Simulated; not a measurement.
Consider the ligand exchange at a B–N bond: `COB(N)F` + `O[SiH3]` → `COB(F)O[SiH3]` + NH₃.

Gas-phase electronic energies from the program, PBE0-D4/def2-TZVP geometries. CCSD(T)/CBS is the MP2 limit (def2-TZVPP, def2-QZVPP) plus CCSD(T) − MP2 in def2-TZVPP, frozen cores. This one scheme is used for every species. DFT in def2-TZVPP. B3LYP here is the variant with VWN-RPA as its local correlation; programs differ in this. Each species was taken in one conformer, which may not be the lowest.

`COB(N)F`:

```xyz
10

C     0.502    1.454   -0.704
O     0.372    0.051   -0.606
B    -0.295   -0.506    0.439
N    -0.424   -1.897    0.545
F    -0.840    0.278    1.387
H     1.034    1.670   -1.631
H     1.072    1.862    0.135
H    -0.474    1.946   -0.733
H    -0.036   -2.523   -0.136
H    -0.911   -2.335    1.304
```

`O[SiH3]`:

```xyz
6

O     0.554    0.385   -1.090
Si   -0.143   -0.268    0.253
H     0.647    1.337   -1.128
H     0.630    0.053    1.485
H    -0.154   -1.732    0.034
H    -1.534    0.225    0.446
```

`COB(F)O[SiH3]`:

```xyz
12

C     0.646   -1.698    1.273
O     0.329   -0.648    0.380
B    -0.683    0.222    0.596
F    -1.449    0.132    1.684
O    -0.939    1.207   -0.294
Si   -0.186    1.584   -1.718
H    -0.027   -1.715    2.132
H     1.672   -1.566    1.621
H     0.575   -2.647    0.739
H     1.239    1.918   -1.476
H    -0.895    2.763   -2.267
H    -0.281    0.449   -2.668
```

NH₃:

```xyz
4

N    -0.268   -0.062   -0.060
H     0.340   -0.213   -0.856
H    -0.158    0.906    0.218
H     0.087   -0.631    0.698
```

| level | ΔE (kJ/mol) | difference from CCSD(T)/CBS |
| --- | --- | --- |
| PBE-D4 | -24.6 | 6.0 |
| r2SCAN-D4 | -28.4 | 2.2 |
| PBE0-D4 | -25.9 | 4.7 |
| B3LYP-D4 | -29.8 | 0.8 |
| ωB97X-V | -28.0 | 2.6 |
| ωB97M-V | -28.0 | 2.6 |
| B2PLYP | -27.9 | 2.7 |
| PBE | -21.9 | 8.7 |
| r2SCAN | -27.4 | 3.2 |
| PBE0 | -23.3 | 7.3 |
| B3LYP | -25.7 | 4.9 |
| HF/def2-TZVPP | -33.1 | -2.5 |
| MP2/def2-TZVPP | -29.2 | 1.4 |
| SCS-MP2/def2-TZVPP | -30.1 | 0.5 |
| CCSD/def2-TZVPP | -31.2 | -0.6 |
| CCSD(T)/def2-TZVPP | -31.5 | -0.9 |
| HF/def2-QZVPP | -34.1 | -3.5 |
| MP2/def2-QZVPP | -29.0 | 1.6 |
| SCS-MP2/def2-QZVPP | -29.9 | 0.7 |
| HF/CBS(def2) | -34.2 | -3.6 |
| MP2/CBS(def2) | -28.3 | 2.3 |
| CCSD/CBS(def2) | -30.3 | 0.3 |
| CCSD(T)/CBS | -30.6 | 0 |

Largest T1 diagnostic among the species: 0.012.

The D4 term adds −4.2 kJ/mol with B3LYP and −2.6 kJ/mol with PBE0; it sums over pairs of atoms, weighted by their polarisabilities, and B3LYP, whose exchange is more repulsive, gets the larger term.

CCSD(T)/CBS has its own doubt, a few kJ/mol and more with outer-core shells, so smaller differences from it don't rank the levels.

Wall-clock times of runs on species here (4 to 12 atoms): PBE-D4/def2-TZVPP single point (4 runs), 1.1 to 3.9 s each; B3LYP-D4/def2-TZVPP single point (4 runs), 0.83 to 5.5 s each; r2SCAN-D4/def2-TZVPP single point (4 runs), 1.4 to 6.5 s each; wB97M-V/def2-TZVPP single point (4 runs), 1.9 to 14 s each; MP2/def2-QZVPP single point (2 runs), 4.3 to 29 s each; PBE0-D4/def2-TZVP vibrational analysis (3 runs), 7.5 s to 3.4 min each. They ran on 2 to 4 threads of AMD EPYC 7R13 or Arm Neoverse V1 (where recorded). Some hosts were shared with other jobs. The program was a development build.
